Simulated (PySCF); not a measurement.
These are TPSSh-D3(BJ)/def2-TZVP // TPSS-D3(BJ)/def2-SVP in PySCF 2.14.0 values and carry that method's errors. Gas-phase values, no solvent. One relaxed conformer stands for a flexible species; it need not be the lowest. 

Reference species: [Zn(NH2)(N(CH3)2)] (neutral, multiplicity 1).

* **mean distance from the central atom to its bonded neighbours**: 1.822 Å
* **charge on the central atom (Mulliken)**: 0.30 e
* **coordination number**: 2
* **charge on the central atom (meta-Löwdin)**: 1.12 e

After one change: the mean distance from the central atom to its bonded neighbours rises by 0.066 Å; the charge on the central atom (Mulliken) increases by 0.09 e; the coordination number hardly moves; the charge on the central atom (meta-Löwdin) decreases by 0.05 e.

### Question
What was changed between the two runs? The new species is one of these.
(A) [Zn(NH2)(OH)]
(B) [Zn(NH2)(CH3)]
(C) [Zn(NH2)(Br)]
(D) [Zn(NH2)2]

### Answer
B, [Zn(NH2)(CH3)]
